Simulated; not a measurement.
The numbers below are computed, except where a source is named.
Trend from V to Db: ionisation energy by Delta-SCF between NIST ground configurations, and size. Level of theory: Dirac Kohn-Sham, PBE, spin-unpolarised, spherical densities, finite nucleus; open shells fill j = l - 1/2 first; Fermi nuclear charge, rms radius of each element as measured or else 0.836 A^(1/3) + 0.57 fm (a radial shooting solver on a logarithmic mesh with Libxc functionals).

species      configuration  configuration of the ion  IE (eV)  NIST (eV)    kind  -e(HOMO) (eV)  r at 0.001 e/bohr^3 (bohr)
V             [Ar] 3d3 4s2                  [Ar] 3d4    7.176      6.746    exp.  4.698 (4s1/2)                        4.73
Nb            [Kr] 4d4 5s1                  [Kr] 4d4    6.609      6.759    exp.  3.061 (4d3/2)                        4.82
Ta       [Xe] 4f14 5d3 6s2         [Xe] 4f14 5d3 6s1    8.368      7.550    exp.  3.740 (5d3/2)                        4.89
Db       [Rn] 5f14 6d3 7s2         [Rn] 5f14 6d2 7s2    7.053        6.8  theory  3.213 (6d3/2)                        4.88

Reference values: NIST Atomic Spectra Database (exp. = measured, semi-emp. = semi-empirical, theory = theoretical value adopted there). Spin polarisation and multiplet splitting are left out, so open shells lie too high by an amount that depends on their filling.

Beside tabulated values, note that spin-unpolarised runs miss the spin-polarisation part of the exchange energy of open shells.

Timing: 8 timed runs behind this took 0.12 to 0.29 s of wall time each (median 0.2 s), on one thread (processor not recorded).
